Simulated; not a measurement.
Reactions of C2H6FOTa, SMILES `[CH3][Ta]([CH3])(=[O])[F]`.

Gas-phase electronic energies from the program, PBE0-D4/def2-TZVP geometries. CCSD(T)/CBS is the MP2 limit (def2-TZVPP, def2-QZVPP) plus CCSD(T) − MP2 in def2-TZVPP, frozen cores. This one scheme is used for every species. DFT in def2-TZVPP. def2 core potentials past Kr. For Ta outer-core shells are correlated without core-valence functions, which leaves a few kJ/mol of doubt a bond. Each species was taken in one conformer, which may not be the lowest.

```json
{"reaction": "`[CH3][Ta]([CH3])(=[O])[F]` + `CF` → `[CH3][Ta](=[O])([F])[F]` + `CC`", "CCSD(T)/CBS(def2) (eV)": "-2.45"}
{"reaction": "`[CH3][Ta]([CH3])(=[O])[F]` + `NB([SiH3])CF` → `[CH3][Ta]([NH2])(=[O])[F]` + `CB([SiH3])CF`", "CCSD(T)/CBS(def2) (eV)": "0.27"}
{"reaction": "`[CH3][Ta]([CH3])(=[O])[F]` + `C=C[SiH](O)[SiH](O)O` → `[CH3][Ta]([CH3])(=[O])[OH]` + `C=C[Si@@H](O)[Si@@H](O)F`", "CCSD(T)/CBS(def2) (eV)": "0.06"}
{"reaction": "`[CH3][Ta]([CH3])(=[O])[F]` + `CC1(F)C=N1` → `[CH3][Ta](=[O])([F])[F]` + `CC1(C)C=N1`", "CCSD(T)/CBS(def2) (eV)": "-2.13"}
{"reaction": "`[CH3][Ta]([CH3])(=[O])[F]` + H₂O → `[CH3][Ta]([CH3])(=[O])[OH]` + H–F", "CCSD(T)/CBS(def2) (eV)": "?"}
```

Q: Fill in the missing values. (Estimate.)

A: the program gave: `[CH3][Ta]([CH3])(=[O])[F]` + H₂O → `[CH3][Ta]([CH3])(=[O])[OH]` + H–F: +0.48 eV.

Largest T1 diagnostic: 0.020, for `[CH3][Ta](=[O])([F])[F]`.

Wall times of runs on species here: CCSD(T)/def2-TZVPP single point (14 runs), 0.25 s to 5.1 min each. They ran on 2 to 4 threads of various AMD EPYC, Arm Neoverse and Intel Xeon processors (where recorded), plus one NVIDIA H100 GPU for 3 of the runs. Some shared hosts and GPUs; development build.
